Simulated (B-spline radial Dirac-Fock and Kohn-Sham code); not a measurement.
Form factor and incoherent scattering function of At⁴⁸⁺

System: astatine as At⁴⁸⁺, [Kr] 4d1.

Method: configuration-average Dirac-Fock orbitals. Computed with a B-spline atomic structure program. f₀ is the Fourier transform of the spherical electron density, S the Waller-Hartree incoherent function, and s = sin θ/λ. The electron scattering factor follows from the Mott-Bethe formula f_e = 0.023934 Å⁻¹·(Z − f₀)/s².

| s (Å⁻¹) | f₀ | S | f_e (Å) |
| --- | --- | --- | --- |
| 0 | 37.000 | 0.000 | – |
| 0.05 | 36.968 | 0.030 | 459.835 |
| 0.1 | 36.874 | 0.121 | 115.184 |
| 0.15 | 36.718 | 0.270 | 51.359 |
| 0.2 | 36.501 | 0.476 | 29.019 |
| 0.25 | 36.226 | 0.735 | 18.678 |
| 0.3 | 35.894 | 1.043 | 13.059 |
| 0.35 | 35.510 | 1.396 | 9.669 |
| 0.4 | 35.076 | 1.788 | 7.468 |
| 0.45 | 34.595 | 2.215 | 5.957 |
| 0.5 | 34.073 | 2.671 | 4.876 |
| 0.6 | 32.918 | 3.651 | 3.463 |
| 0.7 | 31.648 | 4.689 | 2.606 |
| 0.8 | 30.299 | 5.753 | 2.046 |
| 0.9 | 28.906 | 6.817 | 1.657 |
| 1 | 27.501 | 7.866 | 1.376 |
| 1.1 | 26.112 | 8.889 | 1.165 |
| 1.2 | 24.764 | 9.878 | 1.001 |
| 1.4 | 22.255 | 11.748 | 0.766 |
| 1.6 | 20.055 | 13.462 | 0.607 |
| 1.8 | 18.174 | 15.012 | 0.494 |
| 2 | 16.574 | 16.399 | 0.409 |
| 2.5 | 13.430 | 19.265 | 0.274 |
| 3 | 10.959 | 21.595 | 0.197 |
| 3.5 | 8.928 | 23.615 | 0.149 |
| 4 | 7.362 | 25.372 | 0.116 |
| 5 | 5.530 | 28.168 | 0.076 |
| 6 | 4.678 | 30.183 | 0.053 |

f₀ starts at the number of electrons, 37, and has fallen to half at s ≈ 1.77 Å⁻¹. The sum of ⟨r²⟩ over the electrons is 1.713 bohr². For an ion f_e diverges as s goes to zero, because of the net charge.
